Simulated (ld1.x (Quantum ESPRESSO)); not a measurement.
Pseudopotential generation for iron: PAW, Wu–Cohen, fully relativistic.

Fe, PAW, made with ld1.x (Quantum ESPRESSO) 7.5 (Wu–Cohen, fully relativistic). Core [Ne] 3s2, reference 3p6 3d6 4s0 4p0 (charge +2). Waves: 4s (bound, empty): rcut 1.90, rcutus 2.00 bohr; 4s channel at -0.45 Ry: rcut 1.90, rcutus 2.00 bohr; 3p (bound): rcut 1.15, rcutus 1.35 bohr; 4p (bound, empty): rcut 1.15, rcutus 1.35 bohr; 3d (bound): rcut 1.05, rcutus 1.25 bohr; 3d channel at -0.95 Ry: rcut 1.05, rcutus 1.25 bohr. Local part: all-electron potential smoothed inside 1.95 bohr (lloc = -1). Core correction: Bessel-smoothed model core inside 1.05 bohr. Augmentation charge: PSQ, radius 1.00 bohr.

Open shells are filled in proportion to 2j + 1 (rel_dist='average').

All-electron outer shells of the reference configuration (Wu–Cohen, scalar-relativistic, ld1.x):

```tsv
shell	level (eV)	outermost node (bohr)	outermost maximum (bohr)
3s	-112.23	0.33	0.70
3p	-78.41	0.30	0.72
3d	-25.71	–	0.71
4s	-19.98	1.00	2.15
4p	-14.09	1.08	2.60
```

Calculated quality:

| Quantity | Value |
| --- | --- |
| Configuration tests | test run stopped at test 1 of 7 (negative rho) |
| Density cutoff estimated by the generator | 418 Ry |

The ghost test of this file was not conclusive.

Generation and tests took about 1.1 s on one core of a shared server CPU.
